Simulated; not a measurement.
Db, configuration [Rn] 5f14 6d2 7s2 7d1 (not the ground configuration).

Calculated with a radial shooting solver on a logarithmic mesh with Libxc functionals: Dirac Kohn-Sham, PBE, spin-unpolarised, spherical densities, point nucleus; open shells are shared between the two j in proportion to 2j + 1.

Energy parts (eV):
total: -1082817.40
kinetic: 1466890.58
electron-nucleus: -2926372.27
Hartree: 393488.87
exchange-correlation: -16824.58

Orbitals (lengths in bohr, moments of r in powers of bohr; r(max) is where P^2 peaks; r(90%) holds 90 % of the orbital's charge):
orbital  occ.  eigenvalue (eV)  r(90%)   <1/r>    r(max)  small-component weight
1s1/2       2        -161820.6  0.0208   162.0  0.006165                1.76e-01
2s1/2       2        -31887.03  0.0727   42.32   0.03895                4.28e-02
2p1/2       2        -30838.56  0.0621   42.04   0.02651                4.29e-02
2p3/2       4        -23245.02  0.0784   26.61   0.03735                3.38e-02
3s1/2       2        -8378.549   0.177   15.02    0.1112                1.49e-02
3p1/2       2        -7909.469   0.169   14.85    0.1021                1.49e-02
3p3/2       4        -6099.909   0.199   10.74    0.1232                1.22e-02
3d3/2       4        -5412.420   0.177   10.65   0.09370                1.21e-02
3d5/2       6        -5080.630   0.185   9.960   0.09904                1.15e-02
4s1/2       2        -2301.106   0.367   6.408    0.2464                5.69e-03
4p1/2       2        -2083.390   0.367   6.273    0.2416                5.57e-03
4p3/2       4        -1581.500   0.424   4.872    0.2809                4.54e-03
4d3/2       4        -1253.921   0.423   4.702    0.2672                4.32e-03
4d5/2       6        -1168.052   0.438   4.459    0.2777                4.09e-03
4f5/2       6        -736.6475   0.425   4.232    0.2295                3.74e-03
4f7/2       8        -712.1272   0.433   4.141    0.2340                3.65e-03
5s1/2       2        -555.8006   0.726   2.928    0.4965                2.05e-03
5p1/2       2        -463.8521   0.750   2.806    0.5049                1.93e-03
5p3/2       4        -328.2557   0.869   2.263    0.5815                1.53e-03
5d3/2       4        -197.7267   0.956   2.048    0.6090                1.29e-03
5d5/2       6        -178.0519   0.996   1.947    0.6320                1.21e-03
6s1/2       2         -89.6307    1.57   1.235     1.022                5.26e-04
6p1/2       2         -60.6400    1.75   1.109     1.095                4.33e-04
6p3/2       4         -37.7935    2.14  0.8739     1.308                2.90e-04
5f5/2       6         -30.7786    1.38   1.485    0.7161                7.46e-04
5f7/2       8         -27.4466    1.43   1.442    0.7312                7.10e-04
7s1/2       2         -10.6183    4.21  0.4347     2.543                7.28e-05
6d3/2     0.8          -8.6248    3.41  0.5823     1.725                1.26e-04
6d5/2     1.2          -7.2874    3.68  0.5391     1.841                1.07e-04
7d3/2     0.4          -0.7417    15.6  0.1123     9.690                4.16e-06
7d5/2     0.6          -0.7095    15.9  0.1087     10.01                3.98e-06

The highest occupied level is 7d5/2 at -0.709 eV. The density falls to 0.001 e/bohr^3 at r = 4.58 bohr. Summed over all electrons, <r^2> = 204.9 bohr^2, which gives a Langevin (diamagnetic) susceptibility term of -162 x 10^-6 cm^3/mol.

Run time: the calculation behind this took 0.37 s of wall time on one thread (processor not recorded).
